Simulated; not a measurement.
Cost and result up the ladder for the cluster B8C2 (10 atoms). Total charge 0; singlet. Geometry: PBE0-D4/def2-SVP.

Cartesian coordinates in Å:
```
B -0.989 -1.020 0.120
B 0.887 1.470 0.474
B 1.560 -0.232 -2.117
B -2.101 -1.296 1.168
B 1.220 0.579 -0.860
B 0.113 -0.944 -1.125
B -0.501 1.026 1.677
B 0.747 -1.472 -2.442
C 0.431 2.058 1.639
C -1.367 -0.169 1.467
```

The program on 4 threads of Arm Neoverse V1 on a shared host. Times are rough, and most runs start from the orbitals of an earlier one. No level here is sound enough to serve as a yardstick. Binding counts from free atoms at the same level (B doublet, C triplet; other spins of the atoms weren't run), without zero-point energy or a counterpoise term.

HSE06 is defined as in plane-wave codes, on full-range PBE exchange. Correlated methods freeze 10 core orbitals. The rows differ in basis, and correlated rows in double-zeta sets carry the largest basis error. Another isomer (singlet) lies 3.00 eV lower at PBE0-D4/def2-TZVP; other spin states weren't run for this one.

Correlated methods converge slowly with the basis, most of all in double-zeta sets.

```
                         level  functions  wall time
         LDA (SPW92)/def2-TZVP        310      2.3 s
PBE-D4/def2-TZVP (with forces)        310      4.9 s
            HSE06-D4/def2-TZVP        310        6 s
             PBE0-D4/def2-TZVP        310        7 s
           r2SCAN-D4/def2-TZVP        310        7 s
              CCSD(T)/def2-SVP        140       20 s
```

**Question.** Estimate what each level gives for the binding energy per atom (eV).

**Answer.** 
```tsv
level	binding energy per atom (eV)	remarks
LDA (SPW92)/def2-TZVP	5.77	restricted SCF unstable in HF
PBE-D4/def2-TZVP (with forces)	5.17	restricted SCF unstable in HF
HSE06-D4/def2-TZVP	5.00	restricted SCF unstable in HF
PBE0-D4/def2-TZVP	4.99	restricted SCF unstable in HF
r2SCAN-D4/def2-TZVP	4.99	restricted SCF unstable in HF
CCSD(T)/def2-SVP	4.59	large T1 (0.031), restricted SCF unstable
```
